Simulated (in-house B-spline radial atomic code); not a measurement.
Orbital energies and mean radii along the 97-electron series, configuration [Rn] 5f11. The effective charge is n√(-2ε), a non-relativistic measure. Computed with an all-electron radial atomic-structure program (B-spline basis): Dirac-Hartree-Fock, average of the configuration, finite nuclei.

For ions that NIST doesn't list, the configuration is carried over from the isoelectronic series.

```
  ion    Z  energy of 5p3/2 (Eh)  mean radius of 5p3/2 (bohr)  energy of 5d5/2 (Eh)  mean radius of 5d5/2 (bohr)  effective charge of 5p3/2
Ds13+  110               -25.167                      0.55961               -18.144                      0.61663                     35.473
Rg14+  111               -26.793                      0.55047               -19.562                      0.60512                     36.601
Cn15+  112                     ?                            ?                     ?                            ?                          ?
Fl17+  114               -31.964                      0.52462               -24.087                      0.57305                     39.978
Mc18+  115               -33.785                      0.51649               -25.683                      0.56311                       41.1
Lv19+  116               -35.653                      0.50859               -27.323                      0.55351                     42.221
Ts20+  117                     ?                            ?                     ?                            ?                          ?
Og21+  118               -39.531                      0.49343               -30.732                      0.53528                     44.459
```

(1) Fill in the row of Cn15+.

(2) Fill in the row of Ts20+.

(3) How does the screening of 5p3/2 change?

## Answers

(1) energy of 5p3/2 (Eh): -28.468; mean radius of 5p3/2 (bohr): 0.54161; energy of 5d5/2 (Eh): -21.026; mean radius of 5d5/2 (bohr): 0.59404; effective charge of 5p3/2: 37.728.

(2) energy of 5p3/2 (Eh): -37.568; mean radius of 5p3/2 (bohr): 0.5009; energy of 5d5/2 (Eh): -29.006; mean radius of 5d5/2 (bohr): 0.54424; effective charge of 5p3/2: 43.341.

(3) Z less the effective charge goes from 74.53 at Z = 110 to 73.54 at Z = 118.

Time and hardware: 8 timed runs behind this needed 1.3 to 2.5 s of wall time each (median 1.6 s), on one thread (processor not recorded).
